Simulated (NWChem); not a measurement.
|  | SMILES | formula | geometry optimised at |
|---|---|---|---|
| A | [OH][Be][OH] | BeH2O2 | PBE0/def2-SVP |
| B | [OH][Sn]([F])([F])[F] | SnHOF3 | PBE0/def2-SVP |
| C | [InH2][I] | InH2I | PBE0/def2-SVP |
| D | [OH][Zn][OH] | ZnH2O2 | PBE0/def2-SVP |

Question: Rank by vertical ionisation energy (ΔSCF), lowest first, as NWChem gives it at PBE/def2-SVP; def2 core potentials past Kr. Flexible species stand in one conformer each, which need not be the lowest.

Answer: C (9.20 eV), D (9.77 eV), A (10.88 eV), B (12.16 eV)
